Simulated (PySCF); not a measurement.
PySCF input for C3H7S, SMILES S([CH2])CC, multiplicity 2, CAM-B3LYP/def2-TZVP. The structure is a stationary point at PBE0-D3(BJ)/def2-SVP. The isomer is the one that the SMILES or the coordinates give; other isomers of the formula were not compared. Other conformers were not sampled.

```python
import numpy as np
from pyscf import gto, scf, dft, lo
from pyscf.data import radii
from pyscf.prop.polarizability import uks as pol

mol = gto.M(
    atom='''
    C     1.62053499   -0.39524190    0.44532245
    S     0.55952848    0.05708155   -0.81898582
    C    -0.87190855    0.68145532    0.10781472
    C    -1.65554418   -0.39752270    0.82998745
    H     2.53616885   -0.91414868    0.15892659
    H     1.52803500    0.04808562    1.43984829
    H    -0.51184892    1.45777370    0.80256882
    H    -1.49025997    1.18923665   -0.64838067
    H    -1.02432485   -0.91719722    1.56606106
    H    -2.51408751    0.04048559    1.36354658
    H    -2.03463164   -1.14968495    0.12245475
    ''',
    basis='def2-TZVP',
    charge=0,
    spin=1,
    max_memory=1600,
    verbose=4,
)
mf = dft.UKS(mol, xc='cam-b3lyp').density_fit(auxbasis='def2-universal-jkfit')
mf.grids.level = 3
mf.conv_tol = 1e-10
mf.max_cycle = 100
mf.kernel()
fine, coarse = mf.grids, dft.Grids(mol).set(level=1).build(with_non0tab=True)
for _ in range(3):  # follow internal instabilities
    mf.grids = coarse
    mo, _, stable, _ = mf.stability(return_status=True, nroots=4)
    mf.grids = fine
    if stable:
        break
    mf.kernel(mf.make_rdm1(mo, mf.mo_occ))
mf.analyze()

# [left out here: the lines that compute and print the populations, bond orders and multipoles]
```

Program output:

```
PySCF version 2.14.0

[INPUT] verbose = 4
[INPUT] num. atoms = 11
[INPUT] num. electrons = 41
[INPUT] charge = 0
[INPUT] spin (= nelec alpha-beta = 2S) = 1
[INPUT] symmetry False subgroup None
[INPUT] Mole.unit = angstrom
[INPUT] Symbol           X                Y                Z      unit          X                Y                Z       unit  Magmom
[INPUT]  1 C      1.620534990000  -0.395241900000   0.445322450000 AA    3.062367306375  -0.746898943953   0.841537467620 Bohr   0.0
[INPUT]  2 S      0.559528480000   0.057081550000  -0.818985820000 AA    1.057355586094   0.107868496266  -1.547658899702 Bohr   0.0
[INPUT]  3 C     -0.871908550000   0.681455320000   0.107814720000 AA   -1.647668365167   1.287763920928   0.203740292997 Bohr   0.0
[INPUT]  4 C     -1.655544180000  -0.397522700000   0.829987450000 AA   -3.128525087318  -0.751209031298   1.568448967326 Bohr   0.0
[INPUT]  5 H      2.536168850000  -0.914148680000   0.158926590000 AA    4.792664532153  -1.727490642333   0.300327729011 Bohr   0.0
[INPUT]  6 H      1.528035000000   0.048085620000   1.439848290000 AA    2.887567658750   0.090868652330   2.720918929023 Bohr   0.0
[INPUT]  7 H     -0.511848920000   1.457773700000   0.802568820000 AA   -0.967254275954   2.754793044594   1.516635265915 Bohr   0.0
[INPUT]  8 H     -1.490259970000   1.189236650000  -0.648380670000 AA   -2.816183197703   2.247331565795  -1.225261890762 Bohr   0.0
[INPUT]  9 H     -1.024324850000  -0.917197220000   1.566061060000 AA   -1.935693429086  -1.733251548012   2.959426497746 Bohr   0.0
[INPUT] 10 H     -2.514087510000   0.040485590000   1.363546580000 AA   -4.750936847090   0.076506677091   2.576729594287 Bohr   0.0
[INPUT] 11 H     -2.034631640000  -1.149684950000   0.122454750000 AA   -3.844896563975  -2.172589685034   0.231405940152 Bohr   0.0

nuclear repulsion = 163.0145057989
number of shells = 74
number of NR pGTOs = 257
number of NR cGTOs = 172
basis = def2-TZVP
ecp = {}


******** <class 'pyscf.df.df_jk.DFUKS'> ********
method = DFUKS
initial guess = minao
damping factor = 0
level_shift factor = 0
DIIS = <class 'pyscf.scf.diis.CDIIS'>
diis_start_cycle = 1
diis_space = 8
diis_damp = 0
SCF conv_tol = 1e-10
SCF conv_tol_grad = None
SCF max_cycles = 100
direct_scf = False
number electrons alpha = 21  beta = 20
XC library pyscf.dft.libxc version 7.1.2
    S. Lehtola, C. Steigemann, M. J. T. Oliveira, and M. A. L. Marques,  SoftwareX 7, 1–5 (2018)
XC functionals = cam-b3lyp
    T. Yanai, D. P. Tew, and N. C. Handy,  Chem. Phys. Lett. 393, 51 (2004)
radial grids:
    Treutler-Ahlrichs [JCP 102, 346 (1995); DOI:10.1063/1.469408] (M4) radial grids

becke partition: Becke, JCP 88, 2547 (1988); DOI:10.1063/1.454033
pruning grids: <function nwchem_prune>
grids dens level: 3
symmetrized grids: False
atomic radii adjust function: <function treutler_atomic_radii_adjust>
small_rho_cutoff = 0
Set gradient conv threshold to 1e-05
tot grids = 129896
******** <class 'pyscf.df.df.DF'> ********
auxbasis = def2-universal-jkfit
Create RSH-DF object <pyscf.df.df.DF object> for omega=0.33
******** <class 'pyscf.df.df.DF'> ********
auxbasis = auxmol.basis = def2-universal-jkfit
init E= -516.875342085125
  alpha nocc = 21  HOMO = -0.146040889551056  LUMO = 0.00486198878938282
  beta  nocc = 20  HOMO = -0.329204878569541  LUMO = -0.146040889551045

WARN: HOMO -0.146040889551056 >= LUMO -0.146040889551045

cycle= 1 E= -516.643155606981  delta_E= 0.232  |g|= 0.167  |ddm|= 1.66
  alpha nocc = 21  HOMO = -0.205782920066394  LUMO = 0.0731983346569539
  beta  nocc = 20  HOMO = -0.305408406683561  LUMO = 0.00679372035318693
  HOMO = -0.205782920066  LUMO = 0.00679372035319  gap/eV = 5.78451
cycle= 2 E= -516.654913479383  delta_E= -0.0118  |g|= 0.11  |ddm|= 0.233
  alpha nocc = 21  HOMO = -0.230097347692215  LUMO = 0.0717140072503286
  beta  nocc = 20  HOMO = -0.323520664179402  LUMO = -0.0123272874067375
  HOMO = -0.230097347692  LUMO = -0.0123272874067  gap/eV = 5.92583
cycle= 3 E= -516.660615896427  delta_E= -0.0057  |g|= 0.0292  |ddm|= 0.0955
  alpha nocc = 21  HOMO = -0.23096453724424  LUMO = 0.071364222858837
  beta  nocc = 20  HOMO = -0.324285997817821  LUMO = -0.00782956090555231
  HOMO = -0.230964537244  LUMO = -0.00782956090555  gap/eV = 6.07181
cycle= 4 E= -516.66115854022  delta_E= -0.000543  |g|= 0.0118  |ddm|= 0.0305
  alpha nocc = 21  HOMO = -0.231432414716398  LUMO = 0.0725584069896409
  beta  nocc = 20  HOMO = -0.322701060154987  LUMO = -0.00733200993366623
  HOMO = -0.231432414716  LUMO = -0.00733200993367  gap/eV = 6.09808
cycle= 5 E= -516.661255868349  delta_E= -9.73e-05  |g|= 0.00424  |ddm|= 0.0147
  alpha nocc = 21  HOMO = -0.231531304830433  LUMO = 0.0724723787307194
  beta  nocc = 20  HOMO = -0.322750835355187  LUMO = -0.00631126597991738
  HOMO = -0.23153130483  LUMO = -0.00631126597992  gap/eV = 6.12855
cycle= 6 E= -516.661281304164  delta_E= -2.54e-05  |g|= 0.00199  |ddm|= 0.00677
  alpha nocc = 21  HOMO = -0.231993306393935  LUMO = 0.0725356766795689
[...]
pop of  1 S 2py       0.99995 | 0.99993
pop of  1 S 2pz       0.99993 | 0.99993
pop of  1 S 3px       0.53841 | 0.53132
pop of  1 S 3py       0.90721 | 0.72263
pop of  1 S 3pz       0.67289 | 0.68813
pop of  1 S 4px       0.00408 | 0.00398
pop of  1 S 4py       0.00294 | 0.00153
pop of  1 S 4pz       0.00144 | 0.00143
pop of  1 S 5px       0.00077 | 0.00074
pop of  1 S 5py       0.00045 | 0.00019
pop of  1 S 5pz       0.00022 | 0.00019
pop of  1 S 6px       0.00002 | 0.00003
pop of  1 S 6py       0.00006 | 0.00008
pop of  1 S 6pz       0.00006 | 0.00006
pop of  1 S 3dxy      0.00299 | 0.00214
pop of  1 S 3dyz      0.00521 | 0.00372
pop of  1 S 3dz^2     0.00257 | 0.00214
pop of  1 S 3dxz      0.00559 | 0.00555
pop of  1 S 3dx2-y2    0.00611 | 0.00224
pop of  1 S 4dxy      0.00018 | 0.00017
pop of  1 S 4dyz      0.00012 | 0.00013
pop of  1 S 4dz^2     0.00027 | 0.00026
pop of  1 S 4dxz      0.00059 | 0.00060
pop of  1 S 4dx2-y2    0.00013 | 0.00011
pop of  1 S 4f-3      0.00010 | 0.00015
pop of  1 S 4f-2      0.00019 | 0.00022
pop of  1 S 4f-1      0.00004 | 0.00005
pop of  1 S 4f+0      0.00002 | 0.00003
pop of  1 S 4f+1      0.00005 | 0.00005
pop of  1 S 4f+2      0.00019 | 0.00020
pop of  1 S 4f+3      0.00013 | 0.00017
pop of  2 C 1s        0.99994 | 0.99994
pop of  2 C 2s        0.51966 | 0.51961
pop of  2 C 3s        0.00112 | 0.00112
pop of  2 C 4s        0.00068 | 0.00065
pop of  2 C 5s        0.00004 | 0.00003
pop of  2 C 2px       0.51199 | 0.51468
pop of  2 C 2py       0.53690 | 0.53835
pop of  2 C 2pz       0.54243 | 0.54188
pop of  2 C 3px       0.00147 | 0.00120
pop of  2 C 3py       0.00130 | 0.00107
pop of  2 C 3pz       0.00105 | 0.00108
pop of  2 C 4px       0.00022 | 0.00020
pop of  2 C 4py       0.00020 | 0.00014
pop of  2 C 4pz       0.00037 | 0.00031
pop of  2 C 3dxy      0.00104 | 0.00093
pop of  2 C 3dyz      0.00119 | 0.00072
pop of  2 C 3dz^2     0.00032 | 0.00031
pop of  2 C 3dxz      0.00105 | 0.00107
pop of  2 C 3dx2-y2    0.00055 | 0.00054
pop of  2 C 4dxy      0.00009 | 0.00009
pop of  2 C 4dyz      0.00022 | 0.00016
pop of  2 C 4dz^2     0.00007 | 0.00006
pop of  2 C 4dxz      0.00011 | 0.00011
pop of  2 C 4dx2-y2    0.00009 | 0.00009
pop of  2 C 4f-3      0.00005 | 0.00005
pop of  2 C 4f-2      0.00075 | 0.00071
pop of  2 C 4f-1      0.00010 | 0.00008
pop of  2 C 4f+0      0.00005 | 0.00005
pop of  2 C 4f+1      0.00004 | 0.00004
pop of  2 C 4f+2      0.00028 | 0.00027
pop of  2 C 4f+3      0.00003 | 0.00003
pop of  3 C 1s        0.99994 | 0.99994
pop of  3 C 2s        0.51149 | 0.51046
pop of  3 C 3s        0.00104 | 0.00102
pop of  3 C 4s        0.00035 | 0.00037
pop of  3 C 5s        0.00001 | 0.00001
pop of  3 C 2px       0.54965 | 0.54920
pop of  3 C 2py       0.53999 | 0.53628
pop of  3 C 2pz       0.55732 | 0.55134
pop of  3 C 3px       0.00135 | 0.00133
pop of  3 C 3py       0.00127 | 0.00127
pop of  3 C 3pz       0.00118 | 0.00115
pop of  3 C 4px       0.00033 | 0.00017
pop of  3 C 4py       0.00019 | 0.00015
pop of  3 C 4pz       0.00016 | 0.00014
pop of  3 C 3dxy      0.00064 | 0.00065
pop of  3 C 3dyz      0.00074 | 0.00075
pop of  3 C 3dz^2     0.00019 | 0.00009
pop of  3 C 3dxz      0.00069 | 0.00067
pop of  3 C 3dx2-y2    0.00014 | 0.00015
pop of  3 C 4dxy      0.00011 | 0.00009
pop of  3 C 4dyz      0.00013 | 0.00013
pop of  3 C 4dz^2     0.00008 | 0.00004
pop of  3 C 4dxz      0.00014 | 0.00012
pop of  3 C 4dx2-y2    0.00011 | 0.00009
pop of  3 C 4f-3      0.00005 | 0.00005
pop of  3 C 4f-2      0.00071 | 0.00071
pop of  3 C 4f-1      0.00008 | 0.00008
pop of  3 C 4f+0      0.00002 | 0.00002
pop of  3 C 4f+1      0.00003 | 0.00002
pop of  3 C 4f+2      0.00019 | 0.00018
pop of  3 C 4f+3      0.00002 | 0.00002
pop of  4 H 1s        0.41660 | 0.43982
pop of  4 H 2s        0.00229 | 0.00240
pop of  4 H 3s        0.00135 | 0.00124
pop of  4 H 2px       0.00037 | 0.00032
pop of  4 H 2py       0.00044 | 0.00011
pop of  4 H 2pz       0.00007 | 0.00004
pop of  5 H 1s        0.42531 | 0.44568
pop of  5 H 2s        0.00201 | 0.00213
pop of  5 H 3s        0.00132 | 0.00121
pop of  5 H 2px       0.00016 | 0.00001
pop of  5 H 2py       0.00036 | 0.00011
pop of  5 H 2pz       0.00039 | 0.00036
pop of  6 H 1s        0.44191 | 0.43716
pop of  6 H 2s        0.00212 | 0.00197
pop of  6 H 3s        0.00129 | 0.00124
pop of  6 H 2px       0.00011 | 0.00010
pop of  6 H 2py       0.00022 | 0.00021
pop of  6 H 2pz       0.00016 | 0.00016
pop of  7 H 1s        0.43425 | 0.43497
pop of  7 H 2s        0.00203 | 0.00200
pop of  7 H 3s        0.00121 | 0.00121
pop of  7 H 2px       0.00016 | 0.00015
pop of  7 H 2py       0.00011 | 0.00011
pop of  7 H 2pz       0.00016 | 0.00017
pop of  8 H 1s        0.43823 | 0.43923
pop of  8 H 2s        0.00201 | 0.00172
pop of  8 H 3s        0.00118 | 0.00113
pop of  8 H 2px       0.00015 | 0.00012
pop of  8 H 2py       0.00012 | 0.00012
pop of  8 H 2pz       0.00019 | 0.00017
pop of  9 H 1s        0.44123 | 0.44089
pop of  9 H 2s        0.00178 | 0.00175
pop of  9 H 3s        0.00108 | 0.00108
pop of  9 H 2px       0.00024 | 0.00024
pop of  9 H 2py       0.00006 | 0.00005
pop of  9 H 2pz       0.00011 | 0.00011
pop of  10 H 1s        0.43899 | 0.43953
pop of  10 H 2s        0.00202 | 0.00188
pop of  10 H 3s        0.00117 | 0.00115
pop of  10 H 2px       0.00006 | 0.00005
pop of  10 H 2py       0.00020 | 0.00020
pop of  10 H 2pz       0.00014 | 0.00014
In total            21.00000 | 20.00000
 [note: PySCF takes these on meta-Lowdin orbitals]
 ** Mulliken atomic charges   ( Nelec_alpha | Nelec_beta ) **
charge of  0C =     -0.46582  (     3.65242      2.81340 )
charge of  1S =      0.20562  (     7.99251      7.80187 )
charge of  2C =     -0.24899  (     3.12340      3.12559 )
charge of  3C =     -0.32502  (     3.16833      3.15670 )
charge of  4H =      0.13496  (     0.42111      0.44393 )
charge of  5H =      0.12093  (     0.42956      0.44950 )
charge of  6H =      0.11336  (     0.44580      0.44084 )
charge of  7H =      0.12346  (     0.43792      0.43862 )
charge of  8H =      0.11564  (     0.44188      0.44248 )
charge of  9H =      0.11138  (     0.44450      0.44413 )
charge of  10H =      0.11448  (     0.44257      0.44295 )
Dipole moment(X, Y, Z, Debye): -0.99789,  0.55958,  0.93892
Mulliken charges [-0.3737  0.0209 -0.2182 -0.3312  0.1418  0.1344  0.1299  0.1309  0.1278
  0.1176  0.1198] spin [ 8.463e-01  1.988e-01  2.500e-03  6.400e-03 -3.160e-02 -2.720e-02
  5.200e-03 -5.000e-04 -1.600e-03  4.000e-04  1.500e-03]
lowdin charges [-0.5487  0.5528 -0.4849 -0.3423  0.1006  0.0979  0.1267  0.1296  0.1231
  0.1223  0.1227] spin [ 7.156e-01  2.516e-01  1.490e-02  8.800e-03  1.500e-03  3.800e-03
  2.900e-03 -5.000e-04  4.000e-04  5.000e-04  5.000e-04]
meta_lowdin charges [-0.4658  0.2056 -0.249  -0.325   0.135   0.1209  0.1134  0.1235  0.1156
  0.1114  0.1145] spin [ 8.390e-01  1.906e-01 -2.200e-03  1.160e-02 -2.280e-02 -1.990e-02
  5.000e-03 -7.000e-04 -6.000e-04  4.000e-04 -4.000e-04]
bond order C1-S2: Mayer 1.355, Wiberg (Lowdin) 1.878
bond order C1-C3: Mayer 0.009, Wiberg (Lowdin) 0.162
bond order S2-C3: Mayer 1.036, Wiberg (Lowdin) 1.366
bond order S2-C4: Mayer -0.007, Wiberg (Lowdin) 0.133
bond order C3-C4: Mayer 0.940, Wiberg (Lowdin) 1.346
bond order C1-H5: Mayer 0.960, Wiberg (Lowdin) 0.966
bond order C1-H6: Mayer 0.956, Wiberg (Lowdin) 0.961
bond order C3-H7: Mayer 0.968, Wiberg (Lowdin) 0.875
bond order C3-H8: Mayer 0.961, Wiberg (Lowdin) 0.875
bond order C4-H9: Mayer 0.972, Wiberg (Lowdin) 0.903
bond order C4-H10: Mayer 0.967, Wiberg (Lowdin) 0.901
bond order C4-H11: Mayer 0.971, Wiberg (Lowdin) 0.906
dipole / D [-0.9979  0.5596  0.9389] traceless quadrupole (Buckingham) / D A [[ 2.3654 -2.4478  1.1168]
 [-2.4478 -1.6576  1.006 ]
 [ 1.1168  1.006  -0.7078]]
ESP charges [-0.5933 -0.0631 -0.0094 -0.1821  0.2549  0.2285  0.0777  0.085   0.0812
  0.0459  0.0747]
Isotropic polarizability 56.393221608
Polarizability anisotropy 17.0716410466
 [note: both in bohr^3. This anisotropy is taken from the diagonal elements alone and depends on the orientation; the rotation-invariant anisotropy also includes the off-diagonal elements (xy -6.17, xz 0.82, yz -1.87) and is larger]
```

The run converged.

Cost: around 3 core-minutes (rough).
